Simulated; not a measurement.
A set of 12 reactions (group exchange), with CCSD(T)/CBS values in kJ/mol:

| reaction | ΔE |
| --- | --- |
| `S[SiH2][GeH3]` + `C=C(N)Cl` → `C=C(Cl)[SiH2]S` + `[NH2][GeH3]` | -29.3 |
| `CC(O)(O)[TeH]` + `C=[Se]` → `[Se]=C[TeH]` + `CC(O)O` | -41.1 |
| `C[SiH](O)C(N)=O` + `CN[SiH2]O` → `C[SiH](O)[SiH2]O` + `CNC(N)=O` | 60.9 |
| `O=C(O)C[SiH3]` + `CC(C)C` → `CC(C)(C)C(=O)O` + `C[SiH3]` | -13.5 |
| `CB(S)C[SiH3]` + `CF` → `CB(S)CF` + `C[SiH3]` | 15.8 |
| `BC(C)CO` + `CO[SiH3]` → `B[SiH2]OC` + `CCCO` | 25.6 |
| `CC(O)(O)[TeH]` + `C1[O][AlH][SiH2]1` → `[TeH]C1[O][AlH][SiH2]1` + `CC(O)O` | -26.9 |
| `ClC[SiH2][GaH2]` + `[BH2][AlH2]` → `[AlH2][BH]CCl` + `[SiH3][GaH2]` | -9.3 |
| `CC(O)(F)[SiH2]F` + `FC[SiH2]CF` → `FC[SiH2][SiH2]F` + `CC(O)(F)CF` | -27.4 |
| `O[Si](F)(Cl)O[SiH3]` + `BN(C)[SiH3]` → `CN([SiH3])B[SiH3]` + `O[Si](O)(F)Cl` | 123.9 |
| `BC(F)Cl` + `C#CN` → `BC#CN` + `FCCl` | -73.9 |
| `C=C(F)C[SiH3]` + `[NH2][AlH2]` → `[NH2][AlH][SiH3]` + `C=C(C)F` | -15.5 |

Gas-phase electronic energies from the program, PBE0-D4/def2-TZVP geometries. CBS: MP2 limit from def2 TZ/QZ plus the TZ coupled-cluster correction, frozen cores. This one scheme is used for every species. DFT in def2-TZVPP. B3LYP here is the variant with VWN-RPA as its local correlation; programs differ in this. Elements past krypton have def2 core potentials. For Ga, Ge, Se, Te outer-core shells are correlated without core-valence functions, which leaves a few kJ/mol of doubt a bond. Scalar relativity is left out up to krypton. Each species was taken in one conformer, which may not be the lowest. Close contacts that the SMILES don't draw, and that count in the energies: O···B 1.76 Å in `BC(C)CO`; Ga···Cl 2.76 Å in `ClC[SiH2][GaH2]`; Cl···B 2.18 Å in `[AlH2][BH]CCl`; Cl···B 2.15 Å in `BC(F)Cl`.

Give the mean, mean absolute and largest difference (level minus CCSD(T)/CBS, kJ/mol) for: PBE-D4, r2SCAN-D4, PBE0-D4, B3LYP-D4, ωB97X-V, ωB97M-V, r2SCAN, PBE0, HF/def2-TZVPP, SCS-MP2/def2-TZVPP, CCSD/def2-TZVPP, HF/def2-QZVPP, MP2/def2-QZVPP, HF/CBS(def2). (An estimate is asked.)

Computed: 
| level | mean | mean absolute | largest |
| --- | --- | --- | --- |
| PBE-D4 | -3.7 | 11.2 | -26.0 |
| r2SCAN-D4 | -2.0 | 7.4 | 17.8 |
| PBE0-D4 | -3.7 | 9.2 | 21.8 |
| B3LYP-D4 | -0.7 | 5.5 | -16.6 |
| ωB97X-V | -1.0 | 3.5 | -10.6 |
| ωB97M-V | 2.1 | 3.7 | 8.5 |
| r2SCAN | -2.2 | 7.9 | 18.6 |
| PBE0 | -4.5 | 10.9 | 24.0 |
| HF/def2-TZVPP | -3.5 | 12.5 | 33.5 |
| SCS-MP2/def2-TZVPP | 1.4 | 4.2 | 11.4 |
| CCSD/def2-TZVPP | -1.0 | 1.9 | -3.8 |
| HF/def2-QZVPP | -3.2 | 12.8 | 36.6 |
| MP2/def2-QZVPP | 2.1 | 5.2 | 10.7 |
| HF/CBS(def2) | -3.2 | 12.9 | 37.0 |

The largest T1 diagnostic in the set is 0.016, for `C1[O][AlH][SiH2]1` (customary mark 0.02).

CCSD(T)/CBS is a level of theory with its own doubt, and the functionals carry their triple-zeta basis error, so these figures describe this set and don't rank the functionals.

Wall times of runs on species here (4 to 17 atoms): PBE-D4/def2-TZVPP single point (45 runs), 0.55 to 9 s each on 2 to 4 threads, plus one NVIDIA H100 GPU for 3 of the runs; B3LYP-D4/def2-TZVPP single point (45 runs), 0.7 to 12 s each on 2 to 4 threads, plus one NVIDIA H100 GPU for 3 of the runs; wB97X-V/def2-TZVPP single point (45 runs), 1.4 to 21 s each on 2 to 4 threads, plus one NVIDIA H100 GPU for 3 of the runs; PBE0-D4/def2-TZVP relaxation (44 runs), 2.4 s to 3.3 min each on 2 to 4 threads, plus one NVIDIA H100 GPU for 4 of the runs; CCSD(T)/def2-QZVPP single point (7 runs), 14 s to 3.7 min each on 2 to 4 threads, plus one NVIDIA H100 GPU for one of the runs; PBE0-D4/def2-TZVP vibrational analysis (30 runs), 7.5 s to 4.4 min each on 2 to 4 threads. They ran on various AMD EPYC, Arm Neoverse and Intel Xeon processors (where recorded). Some hosts and some GPUs were shared, so the times are rough. The program was a development build.
